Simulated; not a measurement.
A set of 12 reactions (substitution), with CCSD(T)/CBS values in kJ/mol:

```tsv
reaction	ΔE
`N=CCO` + `BN` → `BNCO` + `C=N`	38.4
`C/N=C\[SiH3]` + `[OH][Sn]([OH])([F])[Cl]` → `C[O][Sn]([OH])([F])[Cl]` + `N=C[SiH3]`	37.8
`O=CCB(F)F` + `C#CCO` → `C#CCOC=O` + `CB(F)F`	-58.0
`C[SiH2]C(=O)O` + CH₃SH → `CSC(=O)O` + `C[SiH3]`	5.1
`C/C=N/C(=O)O` + H₂Se → `O=C(O)[SeH]` + `CC=N`	15.7
`C=NC(C)=S` + CH₃NH₂ → `CNC(C)=S` + `C=N`	-39.3
`CN=S=O` + `[SiH3][AsH2]` → `C[AsH][SiH3]` + `N=S=O`	-23.9
`C[CH]1[CH2][GaH]1` + `[CH3][Y]([OH])[F]` → `C[O][Y]([CH3])[F]` + `[CH2]1[CH2][GaH]1`	55.5
`COC(=O)CC#N` + `C#CO` → `C#COC(=O)OC` + `CC#N`	-6.1
`CCBC(=O)O` + `[NH2][AlH2]` → `CC[NH][AlH2]` + `BC(=O)O`	83.6
`ClB[CH2][SnH3]` + `N[SiH3]` → `[SiH3]NCBCl` + `[SnH4]`	107.6
`N#CC(O)(F)[SiH3]` + `OC(O)O` → `N#COC(O)O` + `OC(F)[SiH3]`	61.2
```

Calculated with an electronic-structure code (gas phase, PBE0-D4/def2-TZVP geometries, no zero-point term in ΔE). CCSD(T)/CBS adds triple-zeta CCSD(T) − MP2 to the extrapolated MP2 energy (def2 sets, frozen cores). This one scheme is used for every species. Double bonds are as drawn, so ΔE can hold a change between cis and trans. Functionals use def2-TZVPP. Elements past krypton have def2 core potentials. For As, Ga, Se, Sn, Y outer-core shells are correlated without core-valence functions, which leaves a few kJ/mol of doubt a bond. Scalar relativity is left out up to krypton. One conformer a species, not always the lowest.

(1) Give the mean, mean absolute and largest difference (level minus CCSD(T)/CBS, kJ/mol) for: PBE-D4, r2SCAN-D4, PBE0-D4, ωB97X-V, B2PLYP, PBE, r2SCAN, HF/def2-TZVPP, SCS-MP2/def2-TZVPP, CCSD/def2-TZVPP, MP2/def2-QZVPP, SCS-MP2/def2-QZVPP, HF/CBS(def2), CCSD/CBS(def2). (Best estimate.)

The largest T1 diagnostic in the set is 0.020, for `N=S=O` (customary mark 0.02).

CCSD(T)/CBS is a level of theory with its own doubt, and the functionals carry their triple-zeta basis error, so these figures describe this set and don't rank the functionals.

## Answers

(1) Computed: 
```tsv
level	mean	mean absolute	largest
PBE-D4	-3.8	7.0	-19.1
r2SCAN-D4	-3.7	7.1	-17.5
PBE0-D4	-2.5	5.8	-14.0
ωB97X-V	-3.8	5.8	-17.5
B2PLYP	-3.5	4.4	-10.3
PBE	-4.1	7.4	-20.4
r2SCAN	-3.7	7.1	-17.8
HF/def2-TZVPP	-5.2	10.2	21.6
SCS-MP2/def2-TZVPP	-2.2	2.5	-4.8
CCSD/def2-TZVPP	-1.8	2.9	-9.5
MP2/def2-QZVPP	0.8	3.3	7.7
SCS-MP2/def2-QZVPP	-1.0	1.5	-3.0
HF/CBS(def2)	-5.2	10.3	21.6
CCSD/CBS(def2)	0.2	1.5	3.0
```

Wall-clock times of runs on species here (3 to 13 atoms): PBE-D4/def2-TZVPP single point (47 runs), 0.4 to 11 s each on 2 to 4 threads, plus one NVIDIA H100 GPU for 2 of the runs; wB97X-V/def2-TZVPP single point (47 runs), 0.9 to 14 s each on 2 to 4 threads, plus one NVIDIA H100 GPU for 2 of the runs; CCSD(T)/def2-QZVPP single point (12 runs), 3 to 77 s each on 2 to 4 threads, plus one NVIDIA H100 GPU for 4 of the runs; PBE0-D4/def2-TZVP vibrational analysis (39 runs), 4.5 s to 3.7 min each on 2 to 4 threads, plus one NVIDIA H100 GPU for one of the runs. They ran on various AMD EPYC, Arm Neoverse and Intel Xeon processors (where recorded). Some hosts and some GPUs were shared, so the times are rough. The program was a development build.
